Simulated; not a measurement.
Reactions of `OBO`.

Program: an electronic-structure code. Geometries: PBE0-D4/def2-TZVP. ΔE: electronic, gas phase. CCSD(T)/CBS adds triple-zeta CCSD(T) − MP2 to the extrapolated MP2 energy (def2 sets, frozen cores). Small cases extrapolate CCSD(T) itself. DFT in def2-TZVPP. def2 core potentials past Kr. For Sn outer-core shells are correlated without core-valence functions, which leaves a few kJ/mol of doubt a bond. Each species was taken in one conformer, which may not be the lowest. Close contacts that the SMILES don't draw, and that count in the energies: S···B 2.14 Å in `BCSBO`.

| reaction | CCSD(T)/CBS(def2) (kcal/mol) |
| --- | --- |
| `OBO` + `CCO` → `CCOBO` + H₂O | -1.7 |
| `OBO` + `Cc1ccsc1` → `OB(O)c1ccsc1` + CH₄ | -14.5 |
| `OBO` + H–F → `OBF` + H₂O | ? |
| `OBO` + `NC(F)S` → `OBC(F)S` + `NO` | ? |
| `OBO` + `F[SiH2][AlH2]` → `OB[SiH](F)[AlH2]` + H₂O | 37.4 |
| `OBO` + `[OH][SnH3]` → `OB[O][SnH3]` + H₂O | ? |
| `OBO` + CH₃SH → `CSBO` + H₂O | 14.6 |
| `OBO` + `CC(N)F` → `NBO` + `CC(O)F` | 7.6 |
| `OBO` + `BCS` → `BCSBO` + H₂O | 7.0 |
| `OBO` + `N=[CH][Al]([F])[SH]` → `N=CBO` + `[OH][Al]([F])[SH]` | -4.3 |

(1) Fill in the missing values. (Best estimate.)

Largest T1 diagnostic: 0.014, for `OB[O][SnH3]`.

Extrapolated directly: `OBO` + H–F → `OBF` + H₂O.

Results:

(1) Computed: `OBO` + H–F → `OBF` + H₂O: -3.4 kcal/mol; `OBO` + `NC(F)S` → `OBC(F)S` + `NO`: +76.1 kcal/mol; `OBO` + `[OH][SnH3]` → `OB[O][SnH3]` + H₂O: -4.8 kcal/mol.

Wall times of runs on species here (2 to 13 atoms): PBE0-D4/def2-TZVPP single point (26 runs), 0.15 to 10 s each on 2 to 4 threads, plus one NVIDIA H100 GPU for one of the runs; PBE0-D4/def2-TZVP vibrational analysis (21 runs), 0.8 s to 3.9 min each on 2 to 4 threads. They ran on various AMD EPYC, Arm Neoverse and Intel Xeon processors (where recorded). Some hosts and some GPUs were shared, so the times are rough. The program was a development build.
